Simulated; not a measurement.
Sc3+, 18 electrons, occupied as [Ar].

Method: scalar-relativistic Kohn-Sham, exchange-only r2SCAN, spin-unpolarised, spherical densities, finite nucleus; meta-GGA in the generalised Kohn-Sham scheme; Fermi nuclear charge, rms radius 3.5459 fm; computed with a radial shooting solver on a logarithmic mesh with Libxc functionals.

Energy parts (Ry):
total: -1523.79243
kinetic: 1536.88468
electron-nucleus: -3579.71440
Hartree: 594.11710
exchange: -75.07980

Orbitals (lengths in bohr, moments of r in powers of bohr):
orbital	occ.	eigenvalue (Ry)	<r>
1s	2	-326.9650	0.07305
2s	2	-37.76465	0.3423
2p	6	-31.23457	0.3072
3s	2	-6.43340	1.059
3p	6	-4.73487	1.132
3d	0	-2.21161	1.351

The highest occupied level is 3p at -64.421 eV. The electron density at the nucleus is 7288 e/bohr^3 (large components only).

Run on one thread of a shared host, so times are rough (Arm Neoverse N1): 0.08 s of CPU time, 0.08 s wall, 12 iterations on 2189 mesh points.
